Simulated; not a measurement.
Calculated with an electronic-structure code (gas phase, PBE0-D4/def2-TZVP geometries, no zero-point term in ΔE). CCSD(T)/CBS adds triple-zeta CCSD(T) − MP2 to the extrapolated MP2 energy (def2 sets, frozen cores). This one scheme is used for every species. DFT in def2-TZVPP. B3LYP here is the variant with VWN-RPA as its local correlation; programs differ in this. One conformer a species, not always the lowest.

Consider the redistribution: `N[SiH2][SiH2]Cl` + `C[O][AlH2]` → `CO[SiH2]N` + `[AlH2][SiH2]Cl`.

```csv
level,ΔE (kJ/mol),difference from CCSD(T)/CBS
PBE-D4,28.9,4.2
r2SCAN-D4,28.9,4.2
PBE0-D4,25.8,1.1
B3LYP-D4,29.4,4.7
ωB97X-V,26.3,1.6
ωB97M-V,26.3,1.6
B2PLYP,27.2,2.5
PBE,27.4,2.7
r2SCAN,28.5,3.8
HF/def2-TZVPP,17.3,-7.4
MP2/def2-TZVPP,27.8,3.1
SCS-MP2/def2-TZVPP,26.1,1.4
CCSD/def2-TZVPP,23.6,-1.1
HF/def2-QZVPP,17.2,-7.5
MP2/def2-QZVPP,27.8,3.1
SCS-MP2/def2-QZVPP,26.2,1.5
CCSD(T)/CBS,24.7,0
```

Largest T1 diagnostic among the species: 0.012.

In def2-TZVPP, CCSD(T) changes the Hartree–Fock value by +7.3 kJ/mol (the triples alone add +1.0 kJ/mol) and MP2 changes it by +10.5 kJ/mol.

CCSD(T)/CBS has its own doubt, a few kJ/mol and more with outer-core shells, so smaller differences from it don't rank the levels.

Wall-clock times of runs on species here (7 to 11 atoms): PBE-D4/def2-TZVPP single point (4 runs), 0.85 to 4.2 s each; PBE0-D4/def2-TZVP vibrational analysis (3 runs), 27 s to 3.3 min each. They ran on 2 to 4 threads of various AMD EPYC and Arm Neoverse processors. The hosts were shared, so the times are rough. The program was a development build.
